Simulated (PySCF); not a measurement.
## Simulated characterisation data

Computed data (PySCF): NMR shieldings at PBE0/pcSseg-1/GIAO, coordinates at the GFN2-xTB level. Relativity neglected, fast rotation and ring inversion assumed for equivalent nuclei, in vacuum, single conformer.

Chemical shifts δ = σref − σ; ¹H (σref 31.72), ¹³C (σref 186.93) vs TMS, all at this level. Where no couplings were computed, multiplicities follow the n + 1 count of equivalent neighbours, and m marks all less simple cases (inequivalent or close neighbours, rings, F or P nearby). Acid and N–H amide carbonyl carbons lie up to 10 ppm further downfield in solution (hydrogen bonding). Shifts are as computed. Against solution values, carbons near 30 ppm lie about +3 ppm off and those near 130 ppm about +5 ppm; carbons on Cl a further +6 ppm. Of 1211 compounds with measured shifts, 218 miss one by over three times the rms of a fit or turn the order of signals round; such compounds aren't used in these exercises. Carbons bonded to Cl come out too deshielded. OH and NH positions are gas-phase values without hydrogen bonding to other molecules.

**1.** `CC(C)[Si@H](N)C(N)=O`, C4H12N2OSi. ¹H NMR (500 MHz, computed): δ 5.76 (br s, 2H), 4.79 (d, 1H), 1.21 (d, 3H), 1.11 (d, 3H), 0.91 (m, 1H), 0.32 (br s, 2H). ¹³C{¹H} NMR (computed): δ 183.0 (C), 20.2 (CH3), 18.6 (CH3), 18.2 (CH).

**2.** SMILES Cc1coc(C(=O)Cl)c1, C6H5ClO2. ¹H NMR (500 MHz, computed): δ 7.62 (m, 1H), 7.52 (m, 1H), 2.32 (s, 3H). ¹³C{¹H} NMR (computed): δ 164.2 (C), 152.1 (CH), 152.0 (C), 132.5 (C), 131.4 (CH), 11.9 (CH3).

Cost: of two timed runs behind this (PBE0/pcSseg-1 NMR shielding; inputs of 14 to 20 atoms), the shorter took 20 s of wall time and the longer 33 s, on one thread of AMD EPYC 9B45 or Arm Neoverse V1. The hosts were shared, so the times are rough.
